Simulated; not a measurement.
CH₇BO₃, closed shell: at a first-order saddle point.

Input (in.yaml):

```yaml
crystal:
  periodic: [false, false, false]
  atoms:
    - {symbol: B, position_ang: [-0.095862, -0.482427, 0.237776]}
    - {symbol: O, position_ang: [1.458151, -0.614132, -0.109796]}
    - {symbol: O, position_ang: [-0.355238, -0.526256, 1.603645]}
    - {symbol: O, position_ang: [-0.840335, -1.336788, -0.578709]}
    - {symbol: H, position_ang: [0.885649, 0.372521, -0.490613]}
    - {symbol: C, position_ang: [-0.242485, 1.220095, -0.420373]}
    - {symbol: H, position_ang: [1.535746, -1.279165, -0.804010]}
    - {symbol: H, position_ang: [0.339185, -0.141290, 2.138736]}
    - {symbol: H, position_ang: [-1.413957, -1.891237, -0.046510]}
    - {symbol: H, position_ang: [0.200563, 2.030870, 0.162595]}
    - {symbol: H, position_ang: [-0.160825, 1.445716, -1.489086]}
    - {symbol: H, position_ang: [-1.310394, 1.202192, -0.203657]}
basis:
  gaussian: {orbitals: def2-SVP}
hamiltonian: {xc: pbe, dispersion: d4}
```

Command:

```bash
dft run in.yaml --threads 8 --pin off --events-out ev --progress --plain --max-ram 19148MiB
```

What the program printed:

```
Functional definition: PBE
  name "PBE"
  cite "Perdew, Burke & Ernzerhof, Phys. Rev. Lett. 77, 3865 (1996) doi:10.1103/PhysRevLett.77.3865"
  parent pbe
  parameter kappa = 0.804
  parameter beta = 0.06672455060314922
  exchange = pbe_x(kappa = kappa, mu = beta*pi^2/3)
  correlation = pbe_c(beta = beta)
1147 factors; their error is unknown
mean field evaluation 1: about -7940.4736 eV, gradient 8.8e1 eV
mean field evaluation 2: about -7914.9885 eV, gradient 1.4e2 eV
mean field evaluation 4: about -7955.0227 eV, gradient 7.6e0 eV
mean field evaluation 8: about -7955.1574 eV, gradient 1.1e-1 eV
mean field evaluation 16: about -7955.1208 eV, gradient 2.2e-4 eV
mean field -7955.12079274 eV, -292.3452969588 hartree, gradient 4.8e-5 eV, S^2 0.000000; 0 other end points of the search recorded, 0 dependent functions left out
reference -7955.12082449 eV, -292.3452981255 hartree; 21, 21 occupied and 84, 84 virtual orbitals, 1147 factors
Total energy: -7955.31348713 eV, -292.3523783470 hartree
```

The lines “mean field evaluation” count trial sets of orbitals through the whole run, from several starts and some on an approximate energy, so they need not fall steadily or lie above the final value.

The run took about 0.25 s on 8 CPU threads of an AMD EPYC 9R45 (shared host).
